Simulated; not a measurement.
Results of a calculation; reference values are marked as such.
Question: Ionisation of neutral radon, [Rn], to Rn+, [Hg] 6p5, under several functionals. Dirac Kohn-Sham, spin-unpolarised, spherical densities, point nucleus; open shells fill j = l - 1/2 first; a radial shooting solver on a logarithmic mesh with Libxc functionals. The NIST Atomic Spectra Database gives 10.749 eV (measured). Rank these functionals by the error of their Delta-SCF ionisation energy: PBE; LDA (Slater exchange, Perdew-Wang correlation); exchange-only PBE; SOGGA; XLYP; RPBE.

Answer: From best to worst: PBE 10.692 eV (-0.057); RPBE 10.645 eV (-0.104); SOGGA 10.632 eV (-0.117); LDA (Slater exchange, Perdew-Wang correlation) 10.871 eV (+0.122); XLYP 10.544 eV (-0.204); exchange-only PBE 9.750 eV (-0.999). Spin polarisation and multiplet splitting are left out, so open shells lie too high by an amount that depends on their filling.

Beside tabulated values, note that spin-unpolarised runs miss the spin-polarisation part of the exchange energy of open shells.

Run times: 12 timed runs behind this took 0.21 to 0.23 s of wall time each (median 0.22 s), on one thread (processor not recorded).
